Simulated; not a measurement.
`O=[CH][AlH][OH]` at its PBE0-D4/def2-TZVP geometry, where that method's forces vanish. Total charge 0; spin multiplicity 1.

```csv
atom,x (Å),y (Å),z (Å)
O1,0.2768,2.3735,-0.2051
C2,-0.4166,1.3806,-0.2458
Al3,0.4625,-0.3889,0.1474
O4,-0.5483,-1.7449,0.0698
H5,-1.4994,1.5021,-0.4985
H6,1.9991,-0.4761,0.5019
H7,-0.2741,-2.6462,0.2303
```

(1) For each bond, give half the difference of the two atoms' forces along it (eV/Å; positive pushes the atoms apart) under PBE-D4, r2SCAN-D4, B3LYP-D4, ωB97M-V in def2-TZVPP. (Estimate.)

## Answers

(1) The calculation gave: 
```
  bond  length (Å)  PBE-D4  r2SCAN-D4  B3LYP-D4  ωB97M-V
 O1–C2       1.212    0.91       0.43      0.30     0.26
C2–Al3       2.015   -0.22      -0.11     -0.05    -0.09
 C2–H5       1.119   -0.01      -0.01     -0.11    -0.14
Al3–O4       1.693    0.22       0.03      0.10     0.14
Al3–H6       1.579   -0.03      -0.04     -0.13    -0.18
 O4–H7       0.956    0.35       0.02      0.01    -0.05
```

B3LYP here is the variant with VWN-RPA as its local correlation; programs differ in this.

Program: an electronic-structure code.

Wall-clock times of runs on this molecule (7 atoms): PBE-D4/def2-TZVPP single point, 2 s; B3LYP-D4/def2-TZVPP single point, 3 s; wB97M-V/def2-TZVPP single point, 9 s; PBE0-D4/def2-TZVP vibrational analysis, 73 s. They ran on 2 threads of Arm Neoverse V1. The hosts were shared with other jobs. The program was a development build.
